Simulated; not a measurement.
Results of a calculation; reference values are marked as such.
Ionisation of neutral francium, [Rn] 7s1, to Fr+, [Rn], under several functionals. Scalar-relativistic Kohn-Sham, spin-polarised, spherical densities, finite nucleus; open shells are filled with parallel spins first (spin-orbit coupling, left out, can overturn this in heavy ions); a radial shooting solver on a logarithmic mesh with Libxc functionals.

functional                                        E(Fr) (hartree)  Exc (hartree)  IE (eV)  -e(HOMO) (eV)  <r> HOMO (bohr)  IE error (eV)
LDA (Slater exchange, Perdew-Zunger correlation)      -24235.9521      -415.3662    4.294          2.491            5.337         +0.221
AM05                                                  -24236.4868      -415.9118    4.089          2.363            5.422         +0.017
Wu-Cohen GGA                                          -24246.9301      -426.2676    4.091          2.381            5.389         +0.018
XLYP                                                  -24250.7708      -430.0740    4.159          2.255            5.434         +0.086
PBEsol                                                -24242.2389      -421.6062    4.112          2.384            5.391         +0.039
OLYP                                                  -24256.5218      -436.1329    3.912          2.080            5.596         -0.161

NIST Atomic Spectra Database: 4.073 eV (measured). Closest: AM05. The Delta-SCF values span 0.38 eV, the total energies 20.57 hartree. The highest occupied level is 7s.

Time and hardware: 12 timed runs behind this took 0.28 to 0.33 s of wall time each (median 0.3 s), on one thread (processor not recorded).
